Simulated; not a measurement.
Ag I, 47 electrons, occupied as [Kr] 4d10 5s1 (the NIST ground configuration). All-electron calculation, scalar-relativistic Kohn-Sham, PBE, spin-polarised, spherical densities, finite nucleus; open shells are filled with parallel spins first (spin-orbit coupling, left out, can overturn this in heavy ions); Fermi nuclear charge, rms radius 4.5454 fm. Program: a radial shooting solver on a logarithmic mesh with Libxc functionals.

Normalised radial functions P(r) = r R(r), r in bohr:

```
   r/bohr * 4s down, o 4d down, + 5s down (the largest magnitude, 1.23, reaches the edge; | marks zero, & curves that meet)
 0.001702                             & *
 0.002325                             o+*
  0.00315                             o+ *
 0.004304                             o+ *
 0.005833                             o+  *
 0.007969                             o+   *
  0.01089                             o+    *
  0.01475                             o +   *
  0.02016                             o+   *
  0.02754                             o+  *
  0.03732                             +&
  0.05099                         *  +|o
  0.06965                     *     + | o
   0.0944                   *       + |   o
    0.129                       *    +|      o
   0.1748                             |+  *    o
   0.2388                             |  +      o  *
   0.3262                             |  +   o     *
   0.4421                            &|
    0.604          *       o     +    |
   0.8251  *        o            +    |
    1.118        *o                   +
    1.528             o      *        |       +
    2.087                   o      *  |            +
    2.829                       o     *            +
    3.864                           o *         +
    5.237                            o*     +
    7.155                             & +
    9.775                             &+
    13.25                             &
     18.1                             &
```

4s down: eigenvalue -95.008 eV, 3 radial nodes at r = 0.0391, 0.157, 0.438 bohr, <r> = 0.912 bohr, 90 % of the charge inside 1.32 bohr. 4d down: eigenvalue -7.298 eV, 1 radial node at r = 0.431 bohr, <r> = 1.41 bohr, 90 % of the charge inside 2.29 bohr. 5s down (empty): eigenvalue -3.957 eV, 4 radial nodes at r = 0.0391, 0.156, 0.425, 1.11 bohr, <r> = 3.15 bohr, 90 % of the charge inside 4.83 bohr.

Time and hardware: the run behind this took 0.32 s (wall time) on one thread (processor not recorded).
